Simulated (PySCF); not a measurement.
Cu(py)(OtBu), C9H14CuNO (singlet state).
Structure used (PBE0-D3(BJ)/def2-SVP), in Å, numbered top down from 1:
```xyz
26
C9H14CuNO angstrom
Cu     0.313    0.625    0.065
N      0.436    0.623    1.954
C      0.030   -0.444    2.662
C      0.110   -0.495    4.047
C      0.631    0.600    4.733
C      1.051    1.707    4.000
C      0.937    1.679    2.616
H     -0.371   -1.282    2.087
H     -0.233   -1.386    4.575
H      0.708    0.590    5.823
H      1.466    2.589    4.489
H      1.256    2.527    2.006
O      0.250    0.733   -1.720
C     -0.301   -0.241   -2.535
C     -1.781   -0.461   -2.192
C     -0.182    0.250   -3.983
C      0.458   -1.566   -2.382
H     -2.274   -1.190   -2.857
H     -1.869   -0.827   -1.154
H     -2.319    0.497   -2.256
H     -0.711    1.210   -4.088
H     -0.600   -0.467   -4.708
H      0.877    0.423   -4.225
H      0.361   -1.930   -1.344
H      1.528   -1.401   -2.581
H      0.089   -2.355   -3.060
```

The closed-shell ground state was solved at several levels (PySCF, density fitting, gas phase, non-relativistic).

```json
{"level": "PBE/pcSseg-1 (pcSseg-2 on Cu)", "basis functions": "330", "total energy (Eh)": "-2121.0739", "HOMO (eV)": "-4.14", "LUMO (eV)": "-2.77", "gap (eV)": "1.37", "dipole (D)": "7.35"}
{"level": "CAM-B3LYP/def2-SVPD", "basis functions": "369", "total energy (Eh)": "-2121.2211", "HOMO (eV)": "-6.77", "LUMO (eV)": "-1.09", "gap (eV)": "5.68", "dipole (D)": "9.37"}
{"level": "B3LYP/pcSseg-1 (pcSseg-2 on Cu)", "basis functions": "330", "total energy (Eh)": "-2121.9794", "HOMO (eV)": "-5.09", "LUMO (eV)": "-2.25", "gap (eV)": "2.84", "dipole (D)": "8.75"}
```

**Question.** What might PBE0/pcSseg-1 (pcSseg-2 on Cu) (330 basis functions) give for the same quantities?

**Answer.** Total energy -2121.0948 Eh, HOMO -5.30 eV, LUMO -2.10 eV, gap 3.20 eV, dipole 8.91 D.

**Question.** Over all these levels, which gives the widest orbital gap and which the narrowest?

**Answer.** CAM-B3LYP/def2-SVPD (range-separated hybrid) has the widest, 5.68 eV, and PBE/pcSseg-1 (pcSseg-2 on Cu) (GGA) the narrowest, 1.37 eV. Functional and basis both differ between the two, so the spread mixes both effects.

**Question.** In the pcSseg-1 (pcSseg-2 on Cu) basis, how does the gap go with the fixed share of exact exchange?

**Answer.** PBE (0 %) 1.37 eV; B3LYP (20 %) 2.84 eV; PBE0 (25 %) 3.20 eV. Each rise in the share widens the gap here.

**Question.** How far do the dipole and the HOMO energy spread over the levels?

**Answer.** The dipole runs from 7.35 to 9.37 D (mean 8.60 D) and the HOMO from -6.77 to -4.14 eV.

Wall-clock times with 26 atoms in the input: B3LYP/pcSseg-1 Cu:pcSseg-2 NMR shielding, 45 s; PBE0/pcSseg-1 Cu:pcSseg-2 NMR shielding, 60 s; PBE/pcSseg-1 Cu:pcSseg-2 NMR shielding, 68 s; TDDFT CAM-B3LYP/def2-SVPD, 1.8 min. They ran on 2 threads of AMD EPYC 9R45. The times give a sense of scale, and aren't a controlled comparison. The hosts were shared with other jobs.
